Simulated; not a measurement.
Species: Pa IV. Configuration: [Rn] 5f2.

Method: scalar-relativistic Kohn-Sham, LDA (Slater exchange, Perdew-Wang correlation), spin-polarised, spherical densities, finite nucleus; open shells are filled with parallel spins first (spin-orbit coupling, left out, can overturn this in heavy ions); Fermi nuclear charge, rms radius 5.6995 fm; computed with a radial shooting solver on a logarithmic mesh with Libxc functionals.

Energy parts (eV):
| part | energy |
|---|---|
| total | -739487.32 |
| kinetic | 864450.82 |
| electron-nucleus | -1865790.11 |
| Hartree | 274053.64 |
| exchange-correlation | -12201.67 |

Orbitals (lengths in bohr, moments of r in powers of bohr; r(max) is where P^2 peaks):
orbital,occ.,eigenvalue (eV),r(max),<1/r>,<r>
1s down,1,-112827.3,0.008298,120.1,0.01389
1s up,1,-112827.3,0.008298,120.1,0.01389
2s up,1,-21029.95,0.04917,28.31,0.05831
2s down,1,-21029.94,0.04917,28.31,0.05831
2p up,3,-17560.04,0.04185,23.81,0.05414
2p down,3,-17560.04,0.04185,23.81,0.05414
3s up,1,-5305.894,0.1391,10.45,0.1504
3s down,1,-5305.738,0.1391,10.45,0.1504
3p up,3,-4339.389,0.1415,9.178,0.1543
3p down,3,-4339.229,0.1415,9.178,0.1543
3d up,5,-3482.129,0.1155,8.529,0.1403
3d down,5,-3482.002,0.1155,8.529,0.1403
4s up,1,-1357.544,0.3098,4.558,0.3262
4s down,1,-1357.426,0.3098,4.557,0.3262
4p up,3,-1041.415,0.3306,4.021,0.3509
4p down,3,-1041.306,0.3306,4.021,0.3509
4d up,5,-717.2748,0.3338,3.632,0.3644
4d down,5,-717.1569,0.3338,3.633,0.3644
4f up,7,-371.6816,0.2904,3.287,0.3623
4f down,7,-371.5142,0.2904,3.287,0.3622
5s up,1,-316.9164,0.6461,2.047,0.6821
5s down,1,-316.3516,0.6458,2.049,0.6816
5p up,3,-219.5958,0.7178,1.767,0.7683
5p down,3,-218.8573,0.7173,1.770,0.7674
5d up,5,-115.9520,0.8159,1.457,0.9075
5d down,5,-115.0144,0.8149,1.459,0.9063
6s up,1,-68.6013,1.380,0.8772,1.499
6s down,1,-67.5456,1.381,0.8747,1.503
6p up,3,-44.8714,1.641,0.7089,1.819
6p down,3,-44.0072,1.645,0.7045,1.829
5f up,2,-24.9671,1.109,0.8936,1.478
5f down,0,-23.9641,1.108,0.8878,1.494

The highest occupied level is 5f up at -24.967 eV. The spin density at the nucleus is -6.46 e/bohr^3 (1s 0.02, 2s -0.57, 3s -2.78, 4s 2.18, 5s -14.42, 6s 9.11). Summed over all electrons, <r^2> = 52.24 bohr^2, which gives a Langevin (diamagnetic) susceptibility term of -41.4 x 10^-6 cm^3/mol. For comparison, the ionisation energy in NIST's Atomic Spectra Database is 30.9 eV (semi-empirical). In exact Kohn-Sham theory the highest level is minus the ionisation energy, but local and semilocal functionals leave it too shallow, through self-interaction and a potential that decays too fast; potentials with the right tail come closer. The electron density at the nucleus is 6.27e+06 e/bohr^3 (large components only). The density falls to 0.001 e/bohr^3 at r = 3.63 bohr. Spin moment in Bohr magnetons: 2.

Timing: the calculation behind this needed 0.41 s (wall time) on one thread (processor not recorded).
